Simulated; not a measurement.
Geometry (Å), basis def2-TZVPD:
```xyz
10

C      2.40468    -0.50038     0.12152
Si     1.08612     0.40335     1.11756
Si    -1.08389    -0.14973     0.46858
Cl    -1.18819     0.12484    -1.59375
H      3.39912    -0.11307     0.34796
H      2.22174    -0.38076    -0.94677
H      2.39586    -1.56889     0.35336
H      1.28416     0.21968     2.58280
H     -2.09043     0.73231     1.09964
H     -1.47054    -1.55980     0.72172
```

Output of a run of the program:

```
Functional definition: HSE06
integrals: 0.22 GiB planned
1380 factors; their error is unknown
integrals: 0.26 GiB planned
171 factors; integrals over basis functions are off by at most 3.4e-6 eV
0.34 GiB of the device are held for the grids
1.68 GiB of device memory are held for the factors and their scratch space
mean field: 1.37 GiB planned
mean field evaluation 1: about -29395.5374 eV, gradient 3.6e1 eV
mean field evaluation 2: about -29390.8887 eV, gradient 4.3e1 eV
mean field evaluation 4: about -29401.5263 eV, gradient 1.6e0 eV
mean field evaluation 8: about -29401.5436 eV, gradient 4.0e-2 eV
mean field evaluation 16: about -29401.5720 eV, gradient 1.0e-4 eV
mean field -29401.57200190 eV, -1080.4878419684 hartree, gradient 3.8e-5 eV, S^2 0.754207; 0 other end points of the search recorded, 0 dependent functions left out
the calculation of the forces begins
reference -29401.57206540 eV, -1080.4878443023 hartree; 29, 28 occupied and 194, 195 virtual orbitals, 1380 factors
Total energy: -29401.57206540 eV, -1080.4878443023 hartree
Atom 0 at     2.404681    -0.500379     0.121519 Å, force    -0.067342     0.053708     0.064134 eV/Å
Atom 1 at     1.086123     0.403348     1.117558 Å, force     0.042223    -0.106107    -0.127660 eV/Å
Atom 2 at    -1.083889    -0.149734     0.468585 Å, force     0.105669     0.077125    -0.212322 eV/Å
Atom 3 at    -1.188192     0.124836    -1.593753 Å, force    -0.010808    -0.024718     0.183381 eV/Å
Atom 4 at     3.399121    -0.113070     0.347957 Å, force     0.029293     0.025038     0.014238 eV/Å
Atom 5 at     2.221740    -0.380757    -0.946770 Å, force    -0.006493     0.012021    -0.040237 eV/Å
Atom 6 at     2.395862    -1.568887     0.353361 Å, force    -0.007351    -0.024458     0.015641 eV/Å
Atom 7 at     1.284158     0.219677     2.582802 Å, force     0.003109     0.012746     0.066968 eV/Å
Atom 8 at    -2.090434     0.732307     1.099637 Å, force    -0.066048     0.056912     0.030209 eV/Å
Atom 9 at    -1.470536    -1.559798     0.721718 Å, force    -0.022252    -0.082267     0.005647 eV/Å
Dipole moment:     0.256406    -0.108946     0.228363 e Å
```

### Question
Write an input that produces this run.

### Answer
One answer among several that fit: 
Input:
```yaml
crystal:
  periodic: [false, false, false]
  atoms:
    - {symbol: C, position_ang: [2.40468069, -0.50037948, 0.12151851]}
    - {symbol: Si, position_ang: [1.08612276, 0.40334819, 1.11755766]}
    - {symbol: Si, position_ang: [-1.08388910, -0.14973406, 0.46858455]}
    - {symbol: Cl, position_ang: [-1.18819208, 0.12483570, -1.59375333]}
    - {symbol: H, position_ang: [3.39912109, -0.11306962, 0.34795656]}
    - {symbol: H, position_ang: [2.22173954, -0.38075713, -0.94677043]}
    - {symbol: H, position_ang: [2.39586201, -1.56888681, 0.35336149]}
    - {symbol: H, position_ang: [1.28415818, 0.21967712, 2.58280161]}
    - {symbol: H, position_ang: [-2.09043434, 0.73230688, 1.09963742]}
    - {symbol: H, position_ang: [-1.47053623, -1.55979832, 0.72171814]}
basis:
  gaussian:
    orbitals: def2-TZVPD
hamiltonian:
  xc: {name: HSE06}
magnetization: {spin_polarized: true, initial_magnetization: 1}
output: {forces: true}
```
